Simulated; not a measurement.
Program: an electronic-structure code. Geometries: PBE0-D4/def2-TZVP. ΔE: electronic, gas phase. CBS: MP2 limit from def2 TZ/QZ plus the TZ coupled-cluster correction, frozen cores. Functionals use def2-TZVPP. B3LYP here is the variant with VWN-RPA as its local correlation; programs differ in this. For Ge, Se outer-core shells are correlated without core-valence functions, which leaves a few kJ/mol of doubt a bond. Scalar relativity is left out up to krypton. One conformer a species, not always the lowest. Close contacts that the SMILES don't draw, and that count in the energies: Zn···O 2.19 Å in `O=C[Se][Zn][Cl]`.

Consider the redistribution: `C[CH](C)[Zn][Cl]` + `O=C[Se][GeH3]` → `O=C[Se][Zn][Cl]` + `C[CH](C)[GeH3]`.

```tsv
level	ΔE (kJ/mol)
PBE0-D4	-64.4
B3LYP-D4	-56.5
ωB97X-V	-70.3
PBE0	-62.7
```

**Question.** What does CCSD(T)/CBS give? (An estimate is asked.)

**Answer.** The calculation gave: -81.6 kJ/mol. The listed levels differ from it by 17.2, 25.1, 11.3, 18.9 kJ/mol.

Largest T1 diagnostic among the species: 0.016.

The D4 term adds −3.2 kJ/mol with B3LYP and −1.7 kJ/mol with PBE0; it sums over pairs of atoms, weighted by their polarisabilities, and B3LYP, whose exchange is more repulsive, gets the larger term. In def2-TZVPP, CCSD(T) changes the Hartree–Fock value by +19.9 kJ/mol (the triples alone add +2.2 kJ/mol) and MP2 changes it by +26.8 kJ/mol. From PBE to PBE0 (25 % exact exchange), in def2-TZVPP and without D4, ΔE moves by −14.8 kJ/mol.

CCSD(T)/CBS has its own doubt, a few kJ/mol and more with outer-core shells, so smaller differences from it don't rank the levels.

Wall-clock times of runs on species here (6 to 14 atoms): PBE0-D4/def2-TZVPP single point (4 runs), 3.3 to 10 s each; wB97X-V/def2-TZVPP single point (4 runs), 8 to 26 s each; PBE0-D4/def2-TZVP relaxation (4 runs), 24 to 76 s each; PBE0-D4/def2-TZVP vibrational analysis (3 runs), 2.6 to 12 min each. They ran on 2 to 4 threads of various Arm Neoverse and Intel Xeon processors (where recorded). Some hosts were shared, and the program was a development build.
